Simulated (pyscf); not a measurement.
`[O]=[Nb]([OH])([Cl])[Cl]` -> `[O]=[Nb]([OH])([Cl])[Cl]` (hydrogen shift; singlet surface; H–O broken, H–O formed). PySCF, gas phase, ωB97X-D3(BJ)/def2-SVP geometries. Energies in eV from the reactant's lowest minimum found.

| level | barrier | reaction energy |
|---|---|---|
| PBE/def2-TZVP | … | 0.00 |
| B3LYP-D3(BJ)/def2-TZVP | 2.08 | 0.00 |
| PBE0-D3(BJ)/def2-TZVP | 2.00 | 0.00 |
| M06-2X/def2-TZVP | 2.15 | 0.00 |
| ωB97M-D3(BJ)/def2-TZVP | … | 0.00 |
| HF/def2-TZVP | 2.72 | 0.00 |

Task: Some entries are withheld; supply them.

Result: 
- PBE/def2-TZVP, barrier: 1.81
- ωB97M-D3(BJ)/def2-TZVP, barrier: 2.13

The functionals in the table span 0.35 eV in this barrier, from PBE to M06-2X. At the saddle there is also a short H–Nb contact that neither side keeps: the hydrogen passes between two oxygens bound to the same Nb, in a four-membered ring. One saddle was located; it need not be the lowest between these sides. Elements past Kr carry the def2 core potentials, without spin-orbit coupling.
